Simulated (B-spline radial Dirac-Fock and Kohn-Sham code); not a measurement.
Magnetic form factor of the 4d shell of Ds⁶⁹⁺

System: darmstadtium as Ds⁶⁹⁺, configuration [Kr] 4d5 (predicted ground configuration).

Model: Dirac-Fock densities. Program: a radial atomic solver. ⟨j_K⟩ is the integral of the 4d radial density with the spherical Bessel function j_K(4πsr), s = sin θ/λ.

```tsv
s (Å⁻¹)	⟨j0⟩	⟨j2⟩	⟨j4⟩
0	1.0000	0.0000	0.0000
0.05	0.9988	0.0005	0.0000
0.06	0.9982	0.0007	0.0000
0.08	0.9969	0.0013	0.0000
0.1	0.9951	0.0020	0.0000
0.13	0.9917	0.0033	0.0000
0.16	0.9875	0.0050	0.0000
0.21	0.9786	0.0085	0.0000
0.26	0.9673	0.0130	0.0001
0.33	0.9478	0.0207	0.0002
0.42	0.9167	0.0328	0.0004
0.53	0.8702	0.0506	0.0010
0.68	0.7944	0.0787	0.0025
0.86	0.6895	0.1157	0.0061
1.08	0.5512	0.1601	0.0136
1.37	0.3726	0.2073	0.0295
```

Radial moments of the shell: ⟨r²⟩ = 0.06656, ⟨r⁴⟩ = 0.006464, ⟨r⁶⟩ = 0.0008171 in powers of bohr.

Values without a named source are computed, but for edge energies of neutral atoms, which are taken from tables.
